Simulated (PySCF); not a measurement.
CH5InS2, SMILES [SH][In]([CH3])[SH].

Coordinates come from a B3LYP-D3(BJ)/def2-SVP optimisation. The structure was generated by enumeration; whether it is a known compound was not checked. The def2 effective core potentials stand for the cores of In; spin–orbit coupling is left out. The values are those of a single conformer.

Two levels are set side by side: TDA-PBE/def2-SVPD (PySCF) and TDA-B3LYP/def2-SVPD (PySCF). Vertical, same geometry. The lowest singlet is HOMO→LUMO 100 % with PBE and HOMO→LUMO 98 % with the other functional; states are paired by order. Differences are taken from unrounded values.

```
quantity                               TDA-B3LYP  TDA-PBE  TDA-PBE minus TDA-B3LYP
-------------------------------------  ---------  -------  -----------------------
lowest singlet excitation (eV)              4.37     4.00                    -0.37
lowest triplet excitation (TDA) (eV)        4.09     3.76                    -0.34
first bright state (f over 0.05) (eV)       6.10     5.76                    -0.34
its oscillator strength                     0.43     0.31                    -0.12
```

A lower first singlet is the usual sign of a functional without exact exchange. Differences between two approximate levels are no errors against the true value.

Rough cost on one machine, each run with all the roots and properties that it gave: TDA-B3LYP against TDA-PBE within a factor of 2.
